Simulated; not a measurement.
Trial structure: [Cl4HSi2]+ (intended: bonds 4 Cl–Si, 1 H–Si, 1 Si–Si), torsions set: Cl1-Si2-Si4-Cl5 = 0 deg.

```xyz
7

Cl     2.1313    -1.8689    -0.1381
Si     1.2937    -0.1055     0.0597
Cl     2.5227     1.3731     0.4491
Si    -1.0997     0.1682    -0.1476
Cl    -1.8745    -1.6227    -0.5194
Cl    -1.7308     0.9622     1.5638
H     -1.2427     1.0934    -1.2673
```
Charge +1, spin multiplicity 1.

Question: What does the optimisation end at, by PBE0/def2-TZVP, restricted?

Answer: After 25 energy evaluations the energy has fallen by 1.08 kcal/mol and the intended bonds are there. The end point (C1): very flat minimum (lowest mode 6 cm⁻¹; its symmetry is not resolved). The set torsions now read -45°.

Final geometry:
```xyz
7

Cl     2.0041    -1.7969     0.7109
Si     1.2546    -0.0975     0.0475
Cl     2.5752     1.3245    -0.3150
Si    -1.1152     0.2074    -0.1726
Cl    -1.7519    -1.4833    -1.0357
Cl    -1.6455     0.4308     1.7525
H     -1.3214     1.4148    -0.9874
```

Bonds are judged by distance (1.2 times the sum of covalent radii, 1.32 for bridging hydrogen, 1.5 where pieces are held stiffly; atoms across a flat four-ring of two O, N, S or halogen bridges, and doubly bridged s-block atoms, are not joined).
